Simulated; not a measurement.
Consider the substitution at a C–N bond: `CC(C)NC(C)(C)C` + `C[O][Zr]([NH2])([Cl])[O]C` → `C[O][Zr]([Cl])([NH]C(C)C)[O]C` + tert-butylamine.

Calculated with an electronic-structure code (gas phase, PBE0-D4/def2-TZVP geometries, no zero-point term in ΔE). CBS: MP2 limit from def2 TZ/QZ plus the TZ coupled-cluster correction, frozen cores. DFT in def2-TZVPP. Elements past krypton have def2 core potentials. For Zr outer-core shells are correlated without core-valence functions, which leaves a few kJ/mol of doubt a bond. Each species was taken in one conformer, which may not be the lowest.

`CC(C)NC(C)(C)C`:

```xyz
25

C    -1.692   -1.378    0.266
C    -0.294   -1.374   -0.355
C     0.352   -2.741   -0.191
N     0.644   -0.389    0.152
C     0.425    1.052    0.023
C    -0.531    1.632    1.073
C    -0.083    1.377   -1.375
C     1.794    1.703    0.216
H    -2.276   -2.220   -0.115
H    -2.246   -0.467    0.040
H    -1.631   -1.477    1.355
H    -0.405   -1.189   -1.429
H     1.332   -2.761   -0.669
H    -0.271   -3.526   -0.626
H     0.487   -2.977    0.870
H     0.904   -0.612    1.105
H    -0.577    2.722    0.994
H    -0.181    1.388    2.081
H    -1.544    1.247    0.967
H     0.578    0.951   -2.134
H    -0.112    2.459   -1.515
H    -1.093    0.996   -1.544
H     2.492    1.346   -0.543
H     2.204    1.447    1.198
H     1.725    2.792    0.156
```

`C[O][Zr]([NH2])([Cl])[O]C`:

Cartesian coordinates in Å:
```
C -2.166 0.214 1.903
O -1.341 -0.257 0.888
Zr -0.199 -0.663 -0.585
N 0.827 -2.348 -0.104
Cl -1.561 -1.021 -2.521
O 1.087 0.685 -0.994
C 1.902 1.782 -1.250
H -3.210 0.215 1.574
H -1.891 1.236 2.185
H -2.082 -0.424 2.788
H 1.746 -2.595 -0.444
H 0.507 -3.072 0.525
H 1.864 2.044 -2.312
H 2.939 1.554 -0.985
H 1.579 2.650 -0.667
```

`C[O][Zr]([Cl])([NH]C(C)C)[O]C`:

Cartesian coordinates in Å:
```
C -2.869 0.869 -0.655
O -1.920 0.209 0.111
Zr -0.487 -0.600 1.089
Cl -0.526 0.257 3.330
N 1.302 -0.190 0.222
C 1.885 1.066 -0.216
C 2.190 1.051 -1.707
C 0.956 2.214 0.141
O -0.585 -2.505 1.098
C -0.982 -3.838 1.104
H -3.408 0.164 -1.296
H -3.596 1.374 -0.010
H -2.397 1.623 -1.295
H 1.919 -0.968 0.017
H 2.831 1.226 0.323
H 2.669 1.982 -2.021
H 2.860 0.226 -1.961
H 1.266 0.924 -2.279
H 1.396 3.173 -0.138
H 0.004 2.119 -0.391
H 0.755 2.242 1.217
H -1.082 -4.202 2.131
H -1.944 -3.963 0.595
H -0.237 -4.456 0.591
```

`CC(C)(C)N`:

```xyz
16

C    -0.224   -0.128   -1.489
C     0.090   -0.098    0.001
C    -1.005   -0.818    0.777
C     0.193    1.352    0.478
N     1.334   -0.842    0.203
H    -0.301   -1.159   -1.839
H     0.566    0.367   -2.062
H    -1.163    0.388   -1.702
H    -0.782   -0.824    1.848
H    -1.087   -1.854    0.443
H    -1.971   -0.326    0.640
H     0.430    1.391    1.546
H    -0.743    1.897    0.322
H     0.983    1.881   -0.062
H     1.585   -0.838    1.186
H     2.094   -0.388   -0.292
```

```csv
level,ΔE (kJ/mol)
BHLYP,-14.4
CCSD/def2-TZVPP,-18.5
```

Q: What does CCSD(T)/CBS give? (Estimate.)

A: Computed: -18.2 kJ/mol. The listed levels differ from it by 3.8, -0.3 kJ/mol.

Largest T1 diagnostic among the species: 0.016.

At CCSD(T), def2-SVP lies −7.5 kJ/mol from the extrapolated value and def2-TZVPP −1.4 kJ/mol. In def2-TZVPP, CCSD(T) changes the Hartree–Fock value by −4.2 kJ/mol (the triples alone add −1.2 kJ/mol) and MP2 changes it by −4.4 kJ/mol.

CCSD(T)/CBS has its own doubt, a few kJ/mol and more with outer-core shells, so smaller differences from it don't rank the levels.

Wall times of runs on species here (15 to 25 atoms): PBE0-D4/def2-TZVPP single point (4 runs), 4 to 19 s each on 2 to 6 threads, plus one NVIDIA H100 GPU for 3 of the runs; CCSD(T)/def2-SVP single point (4 runs), 4.2 to 21 s each on 2 to 6 threads, plus one NVIDIA H100 GPU for 3 of the runs; PBE0-D4/def2-TZVP relaxation (4 runs), 13 s to 3.8 min each on 2 to 6 threads, plus one NVIDIA H100 GPU for 3 of the runs; CCSD(T)/def2-TZVPP single point (4 runs), 24 s to 10 min each on 2 to 6 threads, plus one NVIDIA H100 GPU for 3 of the runs; PBE0-D4/def2-TZVP vibrational analysis (2 runs), 4.4 to 5.1 min each on 2 to 4 threads, plus one NVIDIA H100 GPU for one of the runs. The processor was AMD EPYC 7R13 (where recorded). Some hosts and some GPUs were shared with other jobs. The program was a development build.
